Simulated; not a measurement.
A set of 12 reactions (group exchange), with CCSD(T)/CBS values in kJ/mol:

```json
{"reaction": "`O[SiH2]/C=C/[SiH3]` + `CSC` → `CSC[SiH2]O` + `C=C[SiH3]`", "ΔE": "-1.0"}
{"reaction": "`OC(O)[SiH3]` + `C[CH2][AlH][AlH2]` → `C[CH]([SiH3])[AlH][AlH2]` + `OCO`", "ΔE": "-38.6"}
{"reaction": "`O=CNCF` + `[CH3][GeH3]` → `O=C[CH2][GeH3]` + `NCF`", "ΔE": "39.9"}
{"reaction": "`NC[CH2][ZnH]` + `CCCC=O` → `O=C[CH2][ZnH]` + `CCCCN`", "ΔE": "-9.8"}
{"reaction": "`CCC(C)F` + `CC=S` → `CC(=S)C(C)F` + `CC`", "ΔE": "-10.1"}
{"reaction": "`NC[CH2][ZnH]` + `NCOC=O` → `NC[O][ZnH]` + `NCCC=O`", "ΔE": "-1.3"}
{"reaction": "`O[Si]1([SeH])CN1` + `COCF` → `COC(F)[SeH]` + `O[SiH]1CN1`", "ΔE": "113.3"}
{"reaction": "`N[SiH]([SiH3])[SeH]` + `CO[SiH2]C` → `CO[SiH](C)[SeH]` + `N[SiH2][SiH3]`", "ΔE": "-7.0"}
{"reaction": "`N[SiH2][GaH2]` + `CCN` → `NCC[SiH2]N` + `[GaH3]`", "ΔE": "17.4"}
{"reaction": "`C=C=C(N)[SiH3]` + `F[SiH](F)F` → `F[SiH](F)[SiH3]` + `C=C=C(N)F`", "ΔE": "259.8"}
{"reaction": "`FB(S)Cl` + `CC` → `CCB(S)Cl` + H–F", "ΔE": "117.2"}
{"reaction": "`[NH2][Mo]([NH2])(=[O])=[O]` + `CC1(O)C=N1` → `[CH3][Mo]([NH2])(=[O])=[O]` + `NC1(O)C=N1`", "ΔE": "79.7"}
```

Computed with an electronic-structure code on PBE0-D4/def2-TZVP structures; ΔE is electronic, products minus reactants. CBS: MP2 limit from def2 TZ/QZ plus the TZ coupled-cluster correction, frozen cores. This one scheme is used for every species. Functionals use def2-TZVPP. B3LYP here is the variant with VWN-RPA as its local correlation; programs differ in this. Elements past krypton have def2 core potentials. For Ga, Ge, Mo, Se outer-core shells are correlated without core-valence functions, which leaves a few kJ/mol of doubt a bond. Scalar relativity is left out up to krypton. One conformer a species, not always the lowest. Close contacts that the SMILES don't draw, and that count in the energies: Zn···N 2.48 Å in `NC[CH2][ZnH]`.

Task: Give the mean, mean absolute and largest difference (level minus CCSD(T)/CBS, kJ/mol) for: PBE0-D4, B3LYP-D4, ωB97X-V, PBE, r2SCAN, B3LYP, MP2/def2-TZVPP, SCS-MP2/def2-TZVPP, CCSD/def2-TZVPP, HF/def2-QZVPP, MP2/def2-QZVPP, SCS-MP2/def2-QZVPP, HF/CBS(def2), CCSD/CBS(def2). (Best estimate.)

Result: Computed: 
```
             level  mean  mean absolute  largest
           PBE0-D4   0.1            5.9    -28.5
          B3LYP-D4   1.0            5.8    -18.0
           ωB97X-V   0.4            5.4    -22.3
               PBE   0.4            9.5    -43.3
            r2SCAN   2.4            6.7    -18.2
             B3LYP   2.8            8.5     25.7
    MP2/def2-TZVPP   1.4            4.3     15.5
SCS-MP2/def2-TZVPP   1.4            3.3      8.5
   CCSD/def2-TZVPP   0.8            2.4      9.5
     HF/def2-QZVPP   4.2            8.0     34.3
    MP2/def2-QZVPP   1.1            4.4     19.3
SCS-MP2/def2-QZVPP   1.1            3.3     12.2
      HF/CBS(def2)   4.2            8.1     34.3
    CCSD/CBS(def2)   0.4            1.5     -4.0
```

The largest T1 diagnostic in the set is 0.025, for `[CH3][Mo]([NH2])(=[O])=[O]` (customary mark 0.02).

CCSD(T)/CBS is a level of theory with its own doubt, and the functionals carry their triple-zeta basis error, so these figures describe this set and don't rank the functionals.

Wall-clock times of runs on species here (2 to 16 atoms): PBE0-D4/def2-TZVPP single point (46 runs), 0.15 to 7.5 s each on 2 to 4 threads, plus one NVIDIA H100 GPU for 2 of the runs; B3LYP-D4/def2-TZVPP single point (46 runs), 0.25 to 11 s each on 2 to 4 threads, plus one NVIDIA H100 GPU for 2 of the runs; MP2/def2-QZVPP single point (38 runs), 6 to 42 s each on 2 to 4 threads, plus one NVIDIA H100 GPU for 2 of the runs; CCSD(T)/def2-QZVPP single point (5 runs), 0.75 s to 4.8 min each on 2 threads, plus one NVIDIA H100 GPU for 2 of the runs; PBE0-D4/def2-TZVP vibrational analysis (33 runs), 1.2 s to 4.2 min each on 2 to 4 threads; CCSD(T)/def2-TZVPP single point (43 runs), 0.25 s to 18 min each on 2 to 4 threads, plus one NVIDIA H100 GPU for 3 of the runs. They ran on various AMD EPYC, Arm Neoverse and Intel Xeon processors (where recorded). Some hosts and some GPUs were shared, so the times are rough. The program was a development build.
